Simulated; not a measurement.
Reaction (ligand exchange at the Si–O bond): `C[O][Hf]([NH2])([OH])[O][SiH3]` + `[CH3][AlH][TeH]` → `[CH3][AlH][Te][SiH3]` + `C[O][Hf]([NH2])([OH])[OH]`

Isolated molecules relaxed with PBE0-D4/def2-TZVP; ΔE leaves out vibrations. CCSD(T)/CBS is the MP2 limit (def2-TZVPP, def2-QZVPP) plus CCSD(T) − MP2 in def2-TZVPP, frozen cores. Functionals use def2-TZVPP. def2 core potentials past Kr. For Hf, Te outer-core shells are correlated without core-valence functions, which leaves a few kJ/mol of doubt a bond. One conformer a species, not always the lowest.

(1) Is it downhill or uphill in electronic energy at CCSD(T)/CBS, and by how much? (Estimate.)

(2) What do these levels give: PBE0-D4, ωB97M-V, HF/def2-TZVPP, CCSD(T)/def2-TZVPP, HF/def2-QZVPP, SCS-MP2/def2-QZVPP? (Estimate.)

Largest T1 diagnostic among the species: 0.015.

Answers

(1) The calculation gave: Uphill: ΔE = +53.5 kJ/mol.

(2) Computed: PBE0-D4 42.6, ωB97M-V 55.4, HF/def2-TZVPP 81.4, CCSD(T)/def2-TZVPP 62.1, HF/def2-QZVPP 83.3, SCS-MP2/def2-QZVPP 59.9 kJ/mol.

From PBE to PBE0 (25 % exact exchange), in def2-TZVPP and without D4, ΔE moves by +3.6 kJ/mol. In def2-TZVPP, CCSD(T) changes the Hartree–Fock value by −19.3 kJ/mol (the triples alone add −3.7 kJ/mol) and MP2 changes it by −26.5 kJ/mol.

Wall-clock times of runs on species here: PBE0-D4/def2-TZVP vibrational analysis (3 runs), 1.9 to 2.5 min each. They ran on 2 threads of AMD EPYC 7R13 or Arm Neoverse V2 (where recorded), plus one NVIDIA H100 GPU for 2 of the runs. Some shared hosts and GPUs; development build.
